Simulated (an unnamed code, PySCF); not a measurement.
Gas-phase reaction in SMILES: FC1=C(F)OC1 + 5 C (CH4) + O (H2O) -> C=C (C2H4) + CC (C2H6) [ethane] + 2 CF (CH3F) [fluoromethane] + 2 CO (CH4O)
Structures are relaxed separately at B3LYP-D3(BJ)/def2-TZVP in the unnamed code, one conformer each, not searched for the lowest. Frequencies are from the unnamed code or PySCF.

Wanted: bond separation energy (0 K, with B3LYP-D3(BJ) harmonic zero-point energies), in kcal/mol. Correlated levels leave the core frozen unless marked. Spin-orbit coupling is left out. No relativistic terms. Basis-set limits of correlation are two-point, X^-3; Hartree-Fock from the larger set. The bracket is a focal-point correction in the basis named.

RI-MP2/CBS(cc-pVTZ,cc-pVQZ)+[CCSD(T)-MP2]/cc-pVTZ (unnamed code) gives 4.5 kcal/mol.

Question: Another calculation gave 6.9 kcal/mol. Which level was it?
A) B3LYP/def2-TZVPD (unnamed code)
B) SVWN5/def2-TZVPD (unnamed code)
C) BLYP/def2-TZVPD (unnamed code)
D) HF/def2-TZVPD (PySCF)

Answer: C, BLYP/def2-TZVPD (unnamed code). The others give 13.7 (SVWN5), 4.0 (B3LYP), -6.1 (HF) kcal/mol.
